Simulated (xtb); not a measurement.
xtb input (GFN2-xTB):

```bash
xtb mol.xyz --gfn 2 --ohess tight --chrg 1 --uhf 0
```
mol.xyz:
```
5

Si     1.39290902    -0.91921145     0.05763693
Si    -0.60281141     0.19451572    -0.00540204
H      2.38878103     0.13875084    -0.15264183
H     -1.44339102     1.39915320     0.00216697
H     -1.68905646    -0.82896539     0.09101705
```

End of the output:

```
   ------------------------------------------------------------------------
    298.15    0.552809E-02    0.267509E-01    0.315626E-01   -0.481171E-02
   ------------------------------------------------------------------------

         :::::::::::::::::::::::::::::::::::::::::::::::::::::
         ::                  THERMODYNAMIC                  ::
         :::::::::::::::::::::::::::::::::::::::::::::::::::::
         :: total free energy          -4.513589537203 Eh   ::
         ::.................................................::
         :: total energy               -4.508777822289 Eh   ::
         :: zero point energy           0.021222764243 Eh   ::
         :: G(RRHO) w/o ZPVE           -0.026034479157 Eh   ::
         :: G(RRHO) contrib.           -0.004811714914 Eh   ::
         :::::::::::::::::::::::::::::::::::::::::::::::::::::

optimized geometry written to: xtbopt.xyz

           -------------------------------------------------
          | TOTAL ENERGY               -4.508777822289 Eh   |
          | TOTAL ENTHALPY             -4.482026970069 Eh   |
          | TOTAL FREE ENERGY          -4.513589537203 Eh   |
          | GRADIENT NORM               0.000704563665 Eh/α |
          | HOMO-LUMO GAP               1.621884623464 eV   |
           -------------------------------------------------

------------------------------------------------------------------------
------------------------------------------------------------------------
 total:
 SCF:
 ANC optimizer:
 analytical hessian:
```
